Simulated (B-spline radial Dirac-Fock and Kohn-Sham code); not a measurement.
Electron momentum distribution of Lr⁵⁵⁺: Compton profiles

System: the Lr⁵⁵⁺ ion in the configuration 1s2 2s2 2p6 3s2 3p6 3d10 4s2 4p6 4d10 4f2.

Calculated with an atomic code on a B-spline grid, using the impulse approximation on configuration-average Dirac-Fock orbitals. pz is in atomic units of momentum; subshell profiles are per electron, for a selection of subshells; open shells are spread over both j values by their weights.

| pz | J total | J 2p3/2 | J 4p3/2 | J 4d5/2 | J 4f7/2 |
| --- | --- | --- | --- | --- | --- |
| 4.2 | 1.498 | 0.0133 | 0.0518 | 0.0443 | 0.0335 |
| 6.2 | 1.297 | 0.0133 | 0.0353 | 0.0400 | 0.0330 |
| 9 | 0.9631 | 0.0132 | 0.0139 | 0.0264 | 0.0298 |
| 13 | 0.6056 | 0.0128 | 0.00590 | 0.00835 | 0.0195 |
| 19 | 0.3519 | 0.0116 | 0.00433 | 0.00263 | 0.00653 |
| 28 | 0.1743 | 0.00872 | 0.000731 | 0.00199 | 0.000911 |
| 40 | 0.07586 | 0.00483 | 0.000426 | 0.000569 | 7.40e-05 |
| 58 | 0.02812 | 0.00164 | 0.000218 | 6.83e-05 | 3.12e-06 |
| 85 | 0.01000 | 0.000323 | 4.39e-05 | 4.42e-06 | < 1e-6 |
| 120 | 0.003941 | 5.29e-05 | 6.78e-06 | < 1e-6 | < 1e-6 |

Question: What is the peak value J(0), and which subshell contributes most to it?

Answer: J(0) = 1.665. The 4d5/2 subshell gives the largest part, 16 %.

Mean momentum ⟨p⟩ by subshell (a.u.): 1s1/2 142, 2s1/2 50.0, 2p1/2 64.2, 2p3/2 47.3, 3s1/2 24.4, 3p1/2 28.9, 3p3/2 23.9, 3d3/2 28.6, 3d5/2 27.3, 4s1/2 14.1, 4p1/2 15.9, 4p3/2 14.0, 4d3/2 15.9, 4d5/2 15.4, 4f5/2 17.3, 4f7/2 17.0.
